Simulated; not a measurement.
A structure relaxed at r2SCAN-D4/def2-SVP, charge 0, singlet:

```xyz
86

C     1.168   -1.708   -3.006
C     1.738   -3.068   -0.940
C     1.685   -0.554   -0.829
C    -0.630   -3.080   -1.854
C     1.615    1.956   -0.690
C     1.107    0.787   -2.879
C    -0.686   -0.566   -1.744
C    -0.749    1.944   -1.602
C     2.174    0.619    1.340
C     2.237   -1.910    1.218
C    -0.116   -1.927    0.324
C     0.379   -0.750    2.490
C     2.112    3.132    1.479
C    -0.242    3.121    0.588
C     0.318    1.784    2.620
C    -0.176    0.608    0.449
C    -2.516    0.596   -0.470
C    -1.947   -0.761    1.592
C    -2.011    1.772    1.721
C    -2.459   -1.933   -0.594
C    -2.585    3.109   -0.334
C    -1.455    0.411    3.765
C     1.455   -0.411   -3.765
C     2.585   -3.109    0.334
C     1.947    0.761   -1.592
C     2.516   -0.596    0.470
C     2.459    1.933    0.594
C     2.011   -1.772   -1.721
C    -0.318   -1.784   -2.620
C     0.242   -3.121   -0.588
C     0.176   -0.608   -0.449
C    -2.112   -3.132   -1.479
C     0.116    1.927   -0.324
C    -0.379    0.750   -2.490
C    -2.174   -0.619   -1.340
C    -2.237    1.910   -1.218
C     0.686    0.566    1.744
C     0.749   -1.944    1.602
C    -1.615   -1.956    0.690
C    -1.107   -0.787    2.879
C     0.630    3.080    1.854
C    -1.738    3.068    0.940
C    -1.168    1.708    3.006
C    -1.685    0.554    0.829
H     1.418   -2.580   -3.641
H     1.985   -3.934   -1.584
H    -0.372   -3.945   -2.494
H     1.818    2.895   -1.244
H     1.312    1.729   -3.422
H    -0.536    2.883   -2.152
H     2.786    0.585    2.265
H     2.846   -1.933    2.141
H     0.998   -0.778    3.410
H     2.335    4.074    0.946
H     2.734    3.122    2.392
H    -0.032    4.057    0.031
H     0.936    1.747    3.540
H    -3.590    0.554   -0.196
H    -3.023   -0.798    1.859
H    -3.086    1.727    1.988
H    -3.530   -1.964   -0.319
H    -2.400    4.051   -0.882
H    -3.659    3.090   -0.075
H    -0.862    0.379    4.697
H    -2.520    0.371    4.057
H     2.520   -0.371   -4.057
H     0.861   -0.379   -4.697
H     3.659   -3.090    0.075
H     2.400   -4.051    0.882
H     3.023    0.798   -1.859
H     3.590   -0.554    0.196
H     3.530    1.964    0.319
H     3.086   -1.727   -1.988
H    -0.936   -1.747   -3.540
H     0.032   -4.057   -0.031
H    -2.734   -3.122   -2.392
H    -2.335   -4.074   -0.946
H    -0.998    0.778   -3.410
H    -2.786   -0.585   -2.265
H    -2.846    1.933   -2.141
H     0.536   -2.883    2.152
H    -1.818   -2.895    1.244
H    -1.312   -1.730    3.422
H     0.372    3.945    2.494
H    -1.985    3.933    1.584
H    -1.418    2.580    3.641
```

Q: Give its formula and point group.

A: C44H42, a nanocrystal cut from cubic diamond. Point group D3d (tolerance 0.1 Å).

Q: Summarise the bond lengths by kind (pairs closer than 1.2 times the sum of covalent radii, bridged metal pairs left out).

A: 67 × C–C 1.53 to 1.56 Å; 42 × C–H 1.10 to 1.11 Å.

Single mean-field runs in def2-SVP are fitted with def2-universal-jkfit.

The r2SCAN-D4/def2-SVP relaxation behind this (86 atoms in its input) took 30 s of wall time on one NVIDIA H100 GPU, with 4 threads of AMD EPYC 7R13. Launch command: `dft run in.yaml --threads 4 --pin off --events-out ev --progress --plain --max-ram 46080MiB --backend cuda --devices 0, --max-vram 37GiB`. The host and GPU were shared, so the time is rough. The program was a development build.
